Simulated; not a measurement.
Fr, 87 electrons, occupied as [Rn] 7s1. All-electron calculation, non-relativistic Kohn-Sham, LDA (Slater exchange, Perdew-Wang correlation), spin-polarised, spherical densities, point nucleus; open shells are filled with parallel spins first (spin-orbit coupling, left out, can overturn this in heavy ions); relativity is left out, which matters for an element this heavy. Program: a radial shooting solver on a logarithmic mesh with Libxc functionals.

Normalised radial functions P(r) = r R(r), r in bohr:

r,6s down,6p down
0.001843,0.0407,0.0018
0.003027,0.0599,0.0046
0.004971,0.0814,0.0114
0.008228,0.0950,0.0269
0.01351,0.0768,0.0571
0.02219,-0.0012,0.1017
0.03644,-0.1201,0.1287
0.05983,-0.1300,0.0543
0.09904,0.1090,-0.1363
0.1626,0.1725,-0.1164
0.2671,-0.2543,0.2232
0.4386,-0.0195,0.0300
0.7202,0.4442,-0.3920
1.192,-0.4086,0.2259
1.958,-0.8249,0.7688
3.215,-0.3125,0.4435
5.279,-0.0297,0.0824
8.669,-0.0004,0.0038
14.35,0.0000,0.0000

6s down: eigenvalue -22.845 eV, 5 radial nodes at r = 0.0221, 0.0820, 0.203, 0.444, 0.987 bohr, <r> = 1.98 bohr, 90 % of the charge inside 2.84 bohr. 6p down: eigenvalue -12.610 eV, 4 radial nodes at r = 0.0700, 0.195, 0.450, 1.05 bohr, <r> = 2.30 bohr, 90 % of the charge inside 3.37 bohr.

Timing: the run behind this took 0.44 s of wall time on one thread (processor not recorded).
